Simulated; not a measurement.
The numbers below are computed, except where a source is named.
Correlation energies from several functionals, in hartree. Species: Ac3+ [Rn]; Lr3+ [Rn] 5f14; N [He] 2s2 2p3. Code: a radial shooting solver on a logarithmic mesh with Libxc functionals. Model: non-relativistic Kohn-Sham, PBE, spin-polarised, spherical densities, point nucleus. Every spin shell is full or empty, so the densities are truly spherical. Functionals are evaluated on that one density, not self-consistently.

functional     Ac3+     Lr3+         N
PW92        -9.1867  -10.980  -0.42616
VWN5        -9.2230  -11.023  -0.42858
PZ          -9.1979  -10.994  -0.42060
Wigner      -4.6735  -5.4642  -0.26713
Chachiyo    -9.0911  -10.871  -0.41254
PBE         -5.4263  -6.6199  -0.17861
PBEsol      -6.0658  -7.3619  -0.21466
LYP         -4.7394  -5.6298  -0.19242
P86         -6.0976  -7.4004  -0.19573
AM05        -8.6727  -10.408  -0.37988
revTPSS     -5.4665  -6.6601  -0.19172
SCAN        -5.4476  -6.6777  -0.18043
Tao-Mo      -5.3099  -6.5038  -0.15232

Timing: 3 timed runs behind this took 0.09 to 0.34 s of wall time each, on one thread (processor not recorded).
